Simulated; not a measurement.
Question: The mean radii <r> (bohr) of the occupied orbitals of an atom or ion are listed with their occupations. All-electron calculation, Dirac Kohn-Sham, PBE, spin-unpolarised, spherical densities, finite nucleus; Fermi nuclear charge, rms radius of each element as measured or else 0.836 A^(1/3) + 0.57 fm. Program: a radial shooting solver on a logarithmic mesh with Libxc functionals.

orbital  occ.      <r>
1s1/2       2  0.01220
2s1/2       2  0.05032
2p1/2       2  0.04025
2p3/2       4  0.05148
3s1/2       2   0.1315
3p1/2       2   0.1229
3p3/2       4   0.1430
3d3/2       4   0.1227
3d5/2       6   0.1285
4s1/2       2   0.2839
4p1/2       2   0.2808
4p3/2       4   0.3192
4d3/2       4   0.3132
4d5/2       6   0.3242
4f5/2       6   0.3074
4f7/2       8   0.3127
5s1/2       2   0.5776
5p1/2       2   0.5948
5p3/2       4   0.6739
5d3/2       4   0.7340
5d5/2       6   0.7599
6s1/2       2    1.205
6p1/2       2    1.300
6p3/2       3    1.475
5f5/2       6   0.9707
5f7/2       1   0.9890

Name the element and its charge.

Answer: Z = 99, einsteinium, charge +7: Es7+ in [Hg] 5f(5/2: 6, 7/2: 1) 6p(1/2: 2, 3/2: 3). The 1s radius gives Z: for a bare nucleus <r> = (2 gamma + 1)/(2Z) with gamma = sqrt(1 - (Z/c)^2), 0.01203 bohr for Z = 99, and screening makes it slightly larger (0.01220 here). The occupations add up to 92, and the charge is Z minus that.

Run time: the run behind this took 0.19 s (wall time) on one thread (processor not recorded).
